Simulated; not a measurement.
The numbers below are computed, except where a source is named.
Np I, configuration [Rn] 5f4.25 6d0.75 7s2 (fractional occupations, a model configuration).

Code: a radial shooting solver on a logarithmic mesh with Libxc functionals. Model: scalar-relativistic Kohn-Sham, exchange-only PBE, spin-unpolarised, spherical densities, finite nucleus; Fermi nuclear charge, rms radius 5.7436 fm.

Energy parts (hartree):
total: -28742.5332
kinetic: 33915.0711
electron-nucleus: -72863.5344
Hartree: 10681.0411
exchange: -475.1110

Orbitals (lengths in bohr, moments of r in powers of bohr):
| orbital | occ. | eigenvalue (hartree) | <r^4> |
|---|---|---|---|
| 1s | 2 | -4374.071 | 1.850e-07 |
| 2s | 2 | -821.3232 | 0.00002520 |
| 2p | 6 | -680.2855 | 0.00002316 |
| 3s | 2 | -208.0986 | 0.0008881 |
| 3p | 6 | -169.0286 | 0.001067 |
| 3d | 10 | -135.5709 | 0.0008246 |
| 4s | 2 | -53.34106 | 0.01785 |
| 4p | 6 | -40.57656 | 0.02490 |
| 4d | 10 | -27.88487 | 0.03121 |
| 4f | 14 | -14.50236 | 0.03538 |
| 5s | 2 | -11.88147 | 0.3180 |
| 5p | 6 | -7.91088 | 0.5259 |
| 5d | 10 | -3.77135 | 1.078 |
| 5f | 4.25 | -0.09552 | 20.15 |
| 6s | 2 | -1.77230 | 7.756 |
| 6p | 6 | -0.82980 | 19.92 |
| 6d | 0.75 | -0.05130 | 565.3 |
| 7s | 2 | -0.13199 | 626.3 |
| 7p | 0 | -0.02947 | 5556 |

The highest occupied level is 6d at -1.396 eV. Summed over all electrons, <r^2> = 106.6 bohr^2, which gives a Langevin (diamagnetic) susceptibility term of -84.4 x 10^-6 cm^3/mol. The electron density at the nucleus is 7.467e+06 e/bohr^3 (large components only). The density falls to 0.001 e/bohr^3 at r = 5.36 bohr.

Time and hardware: the run behind this needed 0.2 s of wall time on one thread of Arm Neoverse V2. The host was shared with other jobs, which can slow a run.
